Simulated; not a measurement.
Results of a calculation; reference values are marked as such.
Species: Rn V. Configuration: [Hg] 6p1.5 5f0.5 (fractional occupations, a model configuration).

Level of theory: Dirac Kohn-Sham, revPBE, spin-unpolarised, spherical densities, finite nucleus; open shells fill j = l - 1/2 first; Fermi nuclear charge, rms radius 5.6915 fm (a radial shooting solver on a logarithmic mesh with Libxc functionals).

Energy parts (eV):
part                       energy
total                  -642419.87
kinetic                 761025.64
electron-nucleus      -1633103.28
Hartree                 241177.99
exchange-correlation    -11520.22

Orbitals (lengths in bohr, moments of r in powers of bohr):
orbital  occ.  eigenvalue (eV)      <r>       <r^4>
1s1/2       2        -98400.97  0.01505   2.787e-07
2s1/2       2        -17937.89  0.06253  0.00003908
2p1/2       2        -17269.06  0.05103  0.00002275
2p3/2       4        -14518.71  0.06045  0.00003891
3s1/2       2        -4431.008   0.1626    0.001400
3p1/2       2        -4125.495   0.1532    0.001201
3p3/2       4        -3503.430   0.1703    0.001780
3d3/2       4        -3004.303   0.1475    0.001149
3d5/2       6        -2874.046   0.1526    0.001290
4s1/2       2        -1088.810   0.3565     0.02967
4p1/2       2        -953.7355   0.3563     0.03080
4p3/2       4        -797.3824   0.3915     0.04449
4d3/2       4        -578.0190   0.3923     0.04922
4d5/2       6        -548.8794   0.4033     0.05474
4f5/2       6        -262.5638   0.4042     0.06997
4f7/2       8        -255.5192   0.4100     0.07391
5s1/2       2        -243.1246   0.7696      0.6230
5p1/2       2        -194.1263   0.8110      0.7932
5p3/2       4        -161.4206   0.8944       1.175
5d3/2       4         -90.8936    1.049       2.457
5d5/2       6         -86.4160    1.082       2.780
5f5/2     0.5         -24.1786    2.113       53.01
5f7/2       0         -23.9345    2.146       55.92
6s1/2       2         -61.0524    1.749       16.47
6p1/2     1.5         -47.9552    1.960       26.49
6p3/2       0         -42.7145    2.154       38.32

The highest occupied level is 5f5/2 at -24.179 eV. The configuration is held as typed, so some empty levels lie below it. The density falls to 0.001 e/bohr^3 at r = 3.53 bohr.

Cost: the run behind this needed 0.23 s on one thread (processor not recorded).
